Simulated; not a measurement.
Reactions of GaH4P, SMILES `[PH2][GaH2]`.

Program: an electronic-structure code. Geometries: PBE0-D4/def2-TZVP. ΔE: electronic, gas phase. CBS: MP2 limit from def2 TZ/QZ plus the TZ coupled-cluster correction, frozen cores. This one scheme is used for every species. For Ga outer-core shells are correlated without core-valence functions, which leaves a few kJ/mol of doubt a bond. Scalar relativity is left out up to krypton. One conformer a species, not always the lowest. Close contacts that the SMILES don't draw, and that count in the energies: Ga···Cl 2.78 Å in `Cl[SiH2][CH2][GaH2]`.

```tsv
reaction	CCSD/CBS(def2) (kcal/mol)	CCSD(T)/CBS(def2) (kcal/mol)
`[PH2][GaH2]` + `F[SiH2]C[SiH2]Cl` → `Cl[SiH2][CH2][GaH2]` + `F[SiH2]P`	7.0	6.3
`[PH2][GaH2]` + `FC([SiH3])B[SiH3]` → `F[CH]([GaH2])B[SiH3]` + `[SiH3]P`	-0.7	-2.8
`[PH2][GaH2]` + `CO[SiH](C)C` → `C[SiH](C)OP` + `[CH3][GaH2]`	-7.1	-6.7
`[PH2][GaH2]` + `OCS` → `OCSP` + `[GaH3]`	9.4	8.9
`[PH2][GaH2]` + `C[SiH2][SiH2]O` → `O[SiH2][SiH2]P` + `[CH3][GaH2]`	7.2	7.0
`[PH2][GaH2]` + H₂O → `[OH][GaH2]` + PH₃	-4.4	-4.2
`[PH2][GaH2]` + `C=[CH][GaH][F]` → `C=[C]([GaH2])[GaH][F]` + PH₃	10.8	10.4
`[PH2][GaH2]` + `PBS` → `PBSP` + `[GaH3]`	12.7	12.5
`[PH2][GaH2]` + `C[Si](C)(O)Cl` → `C[Si](C)(O)P` + `[Cl][GaH2]`	5.3	5.2
`[PH2][GaH2]` + `B1CO1` → `[GaH2][CH]1BO1` + PH₃	12.8	12.5
```

Largest T1 diagnostic: 0.016, for `B1CO1`.

Wall times of runs on species here: PBE0-D4/def2-TZVP vibrational analysis (23 runs), 0.8 s to 4.5 min each. They ran on 2 to 4 threads of various AMD EPYC, Arm Neoverse and Intel Xeon processors (where recorded), plus one NVIDIA H100 GPU for one of the runs. Some shared hosts and GPUs; development build.
